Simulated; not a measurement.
Reactions of C$_{2}$H$_{3}$BFNO, SMILES `N#CCB(O)F`.

Gas-phase electronic energies from the program, PBE0-D4/def2-TZVP geometries. CCSD(T)/CBS adds triple-zeta CCSD(T) − MP2 to the extrapolated MP2 energy (def2 sets, frozen cores). This one scheme is used for every species. Functionals use def2-TZVPP. B3LYP here is the variant with VWN-RPA as its local correlation; programs differ in this. Elements past krypton have def2 core potentials. For Br, Ge, In outer-core shells are correlated without core-valence functions, which leaves a few kJ/mol of doubt a bond. Scalar relativity is left out up to krypton. Each species was taken in one conformer, which may not be the lowest.

| reaction | PBE0-D4 (kJ/mol) | B3LYP-D4 (kJ/mol) | HF/CBS(def2) (kJ/mol) | ωB97X-V (kJ/mol) | CCSD(T)/CBS(def2) (kJ/mol) |
| --- | --- | --- | --- | --- | --- |
| `N#CCB(O)F` + `N[SiH3]` → `OB(F)N[SiH3]` + acetonitrile | -104 | -108 | -115 | -104 | -105 |
| `N#CCB(O)F` + `[NH2][GeH3]` → `OB(F)[NH][GeH3]` + acetonitrile | -108 | -112 | -120 | -109 | -111 |
| `N#CCB(O)F` + CH₃OH → `COB(O)F` + acetonitrile | -122 | -129 | -140 | -125 | -125 |
| `N#CCB(O)F` + `CC(F)(F)F` → `N#CCC(F)(F)F` + `CB(O)F` | 22 | 22 | 26 | 21 | 21 |
| `N#CCB(O)F` + `C[CH2][InH][NH2]` → `N#CCB(N)O` + `C[CH2][InH][F]` | -41 | -42 | -33 | -40 | -35 |
| `N#CCB(O)F` + ethanol → `CCOCC#N` + `OBF` | 95 | 88 | 89 | 88 | 91 |
| `N#CCB(O)F` + ethanol → `CB(O)F` + `N#CCCO` | -6 | -6 | -6 | -7 | -7 |
| `N#CCB(O)F` + `[AlH2][NH][SiH3]` → `OB(F)[NH][AlH2]` + `N#CC[SiH3]` | -41 | -39 | -39 | -38 | -37 |
| `N#CCB(O)F` + `[SiH3]Br` → `OB(F)[SiH2]Br` + acetonitrile | 12 | 14 | 32 | 17 | 17 |
| `N#CCB(O)F` + CH₃NH₂ → `CNB(O)F` + acetonitrile | -98 | -101 | -106 | -98 | -99 |

Largest T1 diagnostic: 0.014, for `C[CH2][InH][F]`.

Wall-clock times of runs on species here (5 to 13 atoms): PBE0-D4/def2-TZVPP single point (25 runs), 0.55 to 9 s each on 2 to 4 threads, plus one NVIDIA H100 GPU for one of the runs; PBE0-D4/def2-TZVP vibrational analysis (23 runs), 12 s to 2.8 min each on 2 to 4 threads, plus one NVIDIA H100 GPU for one of the runs. They ran on various AMD EPYC, Arm Neoverse and Intel Xeon processors (where recorded). Some hosts and some GPUs were shared with other jobs. The program was a development build.
